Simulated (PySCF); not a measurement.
Ga2(mu-Cl)2(H)4 (Cl2Ga2H4), SMILES [GaH2][Cl].[GaH2][Cl] (of the two monomers; the molecule is their bridged dimer), neutral, multiplicity 1.

Geometry: B3LYP-D3(BJ)/def2-SVP. The isomer is the one that the SMILES or the coordinates give; other isomers of the formula were not compared.

The numbers are results of TDA-PBE0/def2-SVPD (PySCF 2.14.0), not measurements.

Vertical excitations.  State labels are in the subgroup C2v.

Task: Give excitation energies, oscillator strengths and character. (An estimate is asked for; the answer gives what the named calculation found.)

Result: 
```tsv
state	symmetry	energy (eV)	λ (nm)	f	main pairs
S1	B1	6.14	202	0.000	HOMO→LUMO 98 %
S2	B2	6.63	187	0.000	HOMO→LUMO+1 97 %
S3	A2	6.86	181	0.000	HOMO−1→LUMO 89 %
S4	A2	7.08	175	0.000	HOMO−2→LUMO 99 %
S5	A1	7.09	175	0.032	HOMO→LUMO+2 74 %
S6	A1	7.28	170	0.001	HOMO−3→LUMO 87 %
S7	A1	7.51	165	0.022	HOMO−1→LUMO+1 87 %
S8	A1	7.54	164	0.000	HOMO−4→LUMO 99 %
S9	A2	7.55	164	0.000	HOMO−3→LUMO+1 85 %
S10	A1	7.67	162	0.181	HOMO→LUMO+3 91 %
T1	B1	5.85	212	0	HOMO→LUMO 93 %
T2	B2	6.20	200	0	HOMO→LUMO+1 83 %
T3	A2	6.38	194	0	HOMO−1→LUMO 78 %, HOMO→LUMO+4 18 %
T4	A1	6.41	193	0	HOMO→LUMO+2 52 %, HOMO−1→LUMO+1 28 %, HOMO→LUMO+3 9 %
```
Triplets are in the Tamm–Dancoff approximation.
